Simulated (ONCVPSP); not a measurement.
# Transferability test, ONCV potential for nobelium

ONCVPSP 4.0.1 input, shortened (lines: element, Z, core and valence counts, functional; n l f; lmax; l rc ep ncon nbas qcut; lloc lpopt rc5 dvloc0; l nproj debl; icmod fcfact rcfact), Wu-Cohen, scalar-relativistic:

```
  No 102.00   12    6  -118130      upf
    1    0    2.00
    2    0    2.00
    2    1    6.00
    3    0    2.00
    3    1    6.00
    3    2   10.00
    4    0    2.00
    4    1    6.00
    4    2   10.00
    4    3   14.00
    5    0    2.00
    5    1    6.00
    5    2   10.00
    5    3   14.00
    6    0    2.00
    6    1    6.00
    7    0    1.50
    7    1    0.50
    3
    0    1.90    0.00    4    8    5.40
    1    2.65    0.00    5   10    6.00
    2    0.90    0.00    3    8   17.00
    3    0.90    0.00    4    7   14.20
    3    5    0.90    0.00
    0    2    2.80
    1    2    3.50
    2    2    0.80
    3    0    0.40
    3    4.75    1.05
```

In the d channel the program set the typed energies aside and used -5.423, 0.250 Ha.

Energies are relative to the spin-unpolarised reference configuration 5d10 5f14 6s2 6p6 7s1.5 7p0.5; without spin polarisation the order of configurations can differ from experiment. Not all tests gave a result: 1 of 4 tests not solved or not reliable.

```json
{"valence configuration": "5d10 5f14 6s2 6p6 7s2 7p0", "charge": "0", "ΔE all-electron (eV)": "-1.760", "error AE − PS (meV)": "+1.4"}
{"valence configuration": "5d10 5f14 6s2 6p6 7s1 7p0", "charge": "+1", "ΔE all-electron (eV)": "5.117", "error AE − PS (meV)": "-3.8"}
{"valence configuration": "5d10 5f14 6s2 6p6 7s0 7p0", "charge": "+2", "ΔE all-electron (eV)": "17.912", "error AE − PS (meV)": "-13"}
```

Levels in the configuration 5d10 5f14 6s2 6p6 7s0 7p0:

| level | all-electron (eV) | pseudo (eV) |
| --- | --- | --- |
| 5d | -161.626 | -161.621 |
| 5f | -20.951 | -20.958 |
| 6s | -79.334 | -79.324 |
| 6p | -40.837 | -40.824 |

Note: ghosts flagged at negative energy: s at -441.6 eV, p at -194.8 eV; GHOST(+) flags only above 600 eV. A true bound ghost makes a file unfit for plane-wave use.

Run time: the ONCVPSP run behind this took 7.6 s of wall time on one thread (processor not recorded).
